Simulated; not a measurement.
The numbers below are computed, except where a source is named.
S0.75+, configuration [Ne] 3s2 3p(up 2.75, down 0.5) (fractional occupations, a model configuration).

Code: a radial shooting solver on a logarithmic mesh with Libxc functionals. Model: non-relativistic Kohn-Sham, BLYP, spin-polarised, spherical densities, point nucleus.

Energy parts (hartree):
part                      energy
total                 -397.85459
kinetic                397.39150
electron-nucleus      -942.12384
Hartree                172.26674
exchange-correlation   -25.38900

Orbitals (lengths in bohr, moments of r in powers of bohr; <r^-3> diverges for s and p1/2; r(90%) holds 90 % of the orbital's charge):
| orbital | occ. | eigenvalue (hartree) | r(90%) | <r^-3> | <1/r> |
|---|---|---|---|---|---|
| 1s up | 1 | -88.47878 | 0.174 | - | 15.56 |
| 1s down | 1 | -88.46645 | 0.174 | - | 15.56 |
| 2s up | 1 | -8.03866 | 0.755 | - | 3.044 |
| 2s down | 1 | -8.02735 | 0.754 | - | 3.043 |
| 2p up | 3 | -6.06713 | 0.739 | 80.60 | 2.954 |
| 2p down | 3 | -6.05114 | 0.738 | 80.50 | 2.953 |
| 3s up | 1 | -0.93517 | 2.48 | - | 0.8347 |
| 3s down | 1 | -0.85444 | 2.53 | - | 0.8306 |
| 3p up | 2.75 | -0.54486 | 2.97 | 6.301 | 0.7083 |
| 3p down | 0.5 | -0.47152 | 3.12 | 6.029 | 0.6903 |

The highest occupied level is 3p down at -12.831 eV. The electron density at the nucleus is 2677 e/bohr^3. The spin density at the nucleus is -0.0699 e/bohr^3 (1s -0.2088, 2s 0.1168, 3s 0.0222), a Fermi contact field of -3.66 T. The density falls to 0.001 e/bohr^3 at r = 3.79 bohr.

Timing: the calculation behind this took 0.09 s of wall time on one thread (processor not recorded).
